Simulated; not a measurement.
Results of a calculation; reference values are marked as such.
Task: These are the eigenvalues of the occupied orbitals of an atom or ion with whole-number occupations (eV). Code: a radial shooting solver on a logarithmic mesh with Libxc functionals. Model: non-relativistic Kohn-Sham, PBE, spin-polarised, spherical densities, point nucleus.

1s up: -137527.9
1s down: -137527.9
2s up: -24643.36
2s down: -24643.20
2p up: -23964.86
2p down: -23964.70
3s up: -6570.656
3s down: -6570.582
3p up: -6227.313
3p down: -6227.233
3d up: -5585.513
3d down: -5585.398
4s up: -1838.406
4s down: -1838.278
4p up: -1671.373
4p down: -1671.233
4d up: -1357.688
4d down: -1357.528
4f up: -916.5415
4f down: -916.3920
5s up: -468.2256
5s down: -467.9366
5p up: -397.0923
5p down: -396.8000
5d up: -268.8495
5d down: -268.5125
6s up: -115.9300
6s down: -113.1876
5f up: -109.1884
5f down: -108.4984
6p up: -93.6581
6p down: -90.6531
6d up: -58.6566

Which element is it, and in what charge state? The configuration may be excited. Open shells, if any, are filled with parallel spins first.

Result: Z = 107, bohrium, charge +5: Bh5+ in [Hg] 5f14 6p5 6d3. The list shows which subshells hold electrons but not how many an open one holds; the 1s level, -5054.1 hartree, gives Z - s = 100.5 by -(Z - s)^2/2, which with screening narrows Z to a few neighbours, and the depths of the outer levels then fix element, charge and occupations together.

Timing: the calculation behind this took 0.57 s (wall time) on one thread (processor not recorded).
